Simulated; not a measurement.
The numbers below are computed, except where a source is named.
Ionisation ladder of iridium, from Ir XLV to Ir LXVI. Each ion is in the ground configuration listed by NIST, and IE = E(next ion) - E(this ion). Code: a radial shooting solver on a logarithmic mesh with Libxc functionals. Model: scalar-relativistic Kohn-Sham, PBE, spin-polarised, spherical densities, finite nucleus; open shells are filled with parallel spins first (spin-orbit coupling, left out, can overturn this in heavy ions); Fermi nuclear charge, rms radius 5.4032 fm.

| species | configuration | E (hartree) | IE, Delta-SCF (eV) | -e(HOMO) (eV) | HOMO | <r> HOMO (bohr) | IE, NIST (eV) | kind | error (eV) |
|---|---|---|---|---|---|---|---|---|---|
| Ir XLV | [Ar] 3d10 4s2 4p3 | -16517.9301 | 2303.2 | 2275.5 | 4p up | 0.386 | 2258 | theory | +45.2 |
| Ir XLVI | [Ar] 3d10 4s2 4p2 | -16433.2906 | 2360.7 | 2333.3 | 4p up | 0.384 | 2435 | theory | -74.3 |
| Ir XLVII | [Ar] 3d10 4s2 4p1 | -16346.5363 | 2417.6 | 2390.5 | 4p up | 0.382 | 2500 | theory | -82.4 |
| Ir XLVIII | [Ar] 3d10 4s2 | -16257.6905 | 2669.9 | 2641.9 | 4s | 0.371 | 2656 | theory | +13.9 |
| Ir XLIX | [Ar] 3d10 4s1 | -16159.5741 | 2735.0 | 2706.8 | 4s up | 0.369 | 2720 | semi-emp. | +14.6 |
| Ir L | [Ar] 3d10 | -16059.0650 | 4573.7 | 4509.8 | 3d | 0.168 | 4540 | theory | +33.7 |
| Ir LI | [Ar] 3d9 | -15890.9838 | 4707.2 | 4642.7 | 3d down | 0.166 | 4668 | theory | +39.2 |
| Ir LII | [Ar] 3d8 | -15717.9972 | 4841.7 | 4776.7 | 3d down | 0.165 | 4806 | theory | +35.7 |
| Ir LIII | [Ar] 3d7 | -15540.0694 | 4976.9 | 4911.7 | 3d down | 0.164 | 4952 | theory | +24.9 |
| Ir LIV | [Ar] 3d6 | -15357.1703 | 5112.8 | 5047.3 | 3d down | 0.163 | 5092 | theory | +20.8 |
| Ir LV | [Ar] 3d5 | -15169.2778 | 5289.0 | 5221.0 | 3d up | 0.161 | 5229 | theory | +60.0 |
| Ir LVI | [Ar] 3d4 | -14974.9121 | 5430.5 | 5362.0 | 3d up | 0.160 | 5466 | theory | -35.5 |
| Ir LVII | [Ar] 3d3 | -14775.3454 | 5572.9 | 5504.1 | 3d up | 0.159 | 5609 | theory | -36.1 |
| Ir LVIII | [Ar] 3d2 | -14570.5438 | 5716.2 | 5646.9 | 3d up | 0.158 | 5765 | theory | -48.8 |
| Ir LIX | [Ar] 3d1 | -14360.4791 | 5859.9 | 5790.5 | 3d up | 0.157 | 5910 | theory | -50.1 |
| Ir LX | [Ar] | -14145.1316 | 6443.3 | 6383.6 | 3p | 0.176 | 6315 | theory | +128.3 |
| Ir LXI | [Ne] 3s2 3p5 | -13908.3435 | 6569.6 | 6510.3 | 3p down | 0.175 | 6441 | theory | +128.6 |
| Ir LXII | [Ne] 3s2 3p4 | -13666.9155 | 6693.8 | 6635.6 | 3p down | 0.175 | 6580 | theory | +113.8 |
| Ir LXIII | [Ne] 3s2 3p3 | -13420.9222 | 6858.3 | 6796.7 | 3p up | 0.174 | 6708 | theory | +150.3 |
| Ir LXIV | [Ne] 3s2 3p2 | -13168.8847 | 6987.4 | 6926.2 | 3p up | 0.173 | 7274 | theory | -286.6 |
| Ir LXV | [Ne] 3s2 3p1 | -12912.1038 | 7114.3 | 7054.2 | 3p up | 0.172 | 7421 | theory | -306.7 |
| Ir LXVI | [Ne] 3s2 | -12650.6577 | 7735.9 | 7679.2 | 3s | 0.174 | 7710 | theory | +25.9 |

Reference values: NIST Atomic Spectra Database (exp. = measured, semi-emp. = semi-empirical, theory = theoretical value adopted there). Errors are taken from the NIST values before rounding. The ionisation energy per charge of the ion left behind rises most, in proportion, at Ir L ([Ar] 3d10), from 55.816 to 91.474 eV. Open shells are spherical and high-spin; term and fine-structure splittings are not resolved. Spin-orbit splitting is averaged out at the scalar-relativistic level.

Timing: 23 timed runs behind this took 0.08 to 0.17 s of wall time each (median 0.12 s), on one thread (processor not recorded).
